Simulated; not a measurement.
A set of 12 reactions (isomerisation), with CCSD(T)/CBS values in kJ/mol:

| reaction | ΔE |
| --- | --- |
| `O[SiH2]N[Si](O)(Cl)Cl` → `O[SiH](O)N[SiH](Cl)Cl` | -5.2 |
| `CCNBN` → `BNCCN` | 151.6 |
| `BB(C)C[SiH3]` → `CBB(C)[SiH3]` | 18.9 |
| `c1cnccn1` → `N#CCCC#N` | 10.9 |
| `COC([SiH3])=S` → `S[SiH]1CCO1` | -251.4 |
| `[CH3][Al]1[CH2]C[SiH2]1` → `C[Si]1([AlH2])CC1` | 52.2 |
| `C1=COCO1` → `O=CC1CO1` | 19.8 |
| `O[SiH2]OCF` → `CO[SiH](O)F` | -217.4 |
| `CC[O][InH2]` → `[CH3][InH][CH2]O` | 64.3 |
| `[SH][GeH2][C]1=NC1` → `S[CH]1N=[CH][GeH2]1` | 38.8 |
| `C[SiH2][SiH](O)Cl` → `CO[SiH2][SiH2]Cl` | 116.8 |
| `FC1=NCO1` → `N=C(F)C=O` | -71.2 |

Gas-phase electronic energies from the program, PBE0-D4/def2-TZVP geometries. CCSD(T)/CBS adds triple-zeta CCSD(T) − MP2 to the extrapolated MP2 energy (def2 sets, frozen cores). DFT in def2-TZVPP. B3LYP here is the variant with VWN-RPA as its local correlation; programs differ in this. def2 core potentials past Kr. For Ge, In outer-core shells are correlated without core-valence functions, which leaves a few kJ/mol of doubt a bond. Scalar relativity is left out up to krypton. Each species was taken in one conformer, which may not be the lowest.

(1) Give the mean, mean absolute and largest difference (level minus CCSD(T)/CBS, kJ/mol) for: r2SCAN-D4, B3LYP-D4, ωB97X-V, ωB97M-V, B2PLYP, r2SCAN, SCS-MP2/def2-TZVPP, CCSD/def2-TZVPP, CCSD(T)/def2-TZVPP, HF/def2-QZVPP, MP2/def2-QZVPP, SCS-MP2/def2-QZVPP, HF/CBS(def2), CCSD/CBS(def2). (An estimate is asked.)

The largest T1 diagnostic in the set is 0.017, for `COC([SiH3])=S` (customary mark 0.02).

CCSD(T)/CBS is a level of theory with its own doubt, and the functionals carry their triple-zeta basis error, so these figures describe this set and don't rank the functionals.

## Answers

(1) The program gave:
| level | mean | mean absolute | largest |
| --- | --- | --- | --- |
| r2SCAN-D4 | 5.2 | 8.9 | 40.3 |
| B3LYP-D4 | 2.9 | 8.7 | 26.2 |
| ωB97X-V | 2.7 | 6.1 | 15.2 |
| ωB97M-V | 2.2 | 3.3 | 9.9 |
| B2PLYP | 0.7 | 5.0 | 14.1 |
| r2SCAN | 5.0 | 8.7 | 39.4 |
| SCS-MP2/def2-TZVPP | -2.6 | 6.2 | -30.0 |
| CCSD/def2-TZVPP | -2.2 | 4.4 | -22.4 |
| CCSD(T)/def2-TZVPP | -0.5 | 3.3 | -10.6 |
| HF/def2-QZVPP | -2.8 | 11.0 | -30.4 |
| MP2/def2-QZVPP | 0.4 | 5.4 | -8.8 |
| SCS-MP2/def2-QZVPP | -2.4 | 5.1 | -24.0 |
| HF/CBS(def2) | -2.8 | 11.0 | -30.2 |
| CCSD/CBS(def2) | -1.8 | 2.9 | -11.8 |

Wall-clock times of runs on species here (7 to 15 atoms): PBE0-D4/def2-TZVPP single point (24 runs), 1.8 to 4.7 s each on 2 to 4 threads, plus one NVIDIA H100 GPU for 2 of the runs; wB97X-V/def2-TZVPP single point (24 runs), 4 to 12 s each on 2 to 4 threads, plus one NVIDIA H100 GPU for 2 of the runs; MP2/def2-QZVPP single point (24 runs), 6 to 40 s each on 2 to 4 threads, plus one NVIDIA H100 GPU for 3 of the runs; CCSD(T)/def2-TZVPP single point (24 runs), 13 s to 17 min each on 2 to 4 threads, plus one NVIDIA H100 GPU for 3 of the runs. They ran on various AMD EPYC, Arm Neoverse and Intel Xeon processors (where recorded). Some hosts and some GPUs were shared, and the program was a development build.
